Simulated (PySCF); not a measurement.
Al(F)2(OH)(AsH3) (AlAsF₂H₄O), SMILES [AsH3].[OH][Al]([F])[F] (of its parts, which are bonded in the computed structure), neutral, multiplicity 1.

Geometry: ωB97X-D3(BJ)/def2-SVP. The geometry has at least one imaginary mode, so it is a saddle point at that level. The structure was generated by enumeration; whether it is a known compound was not checked. One conformer was computed; it need not be the lowest.

Method: PBE/def2-TZVP (PySCF).

The molecule is in vacuum.

| Quantity | Result |
|---|---|
| total energy | -2755.21846 hartree |
| highest occupied level | -7.01 eV |
| lowest empty level | -1.26 eV |
| orbital gap | 5.75 eV |
| dipole moment | 4.17 D |
| quadrupole, principal values (traceless, Buckingham form, about the centre of nuclear charge) | -8.23, -6.44, 14.67 D·Å |
| mean static polarisability | 56.9 bohr³ (8.43 Å³) |
| polarisability, principal values | 50.9, 53.7, 66.1 bohr³ |
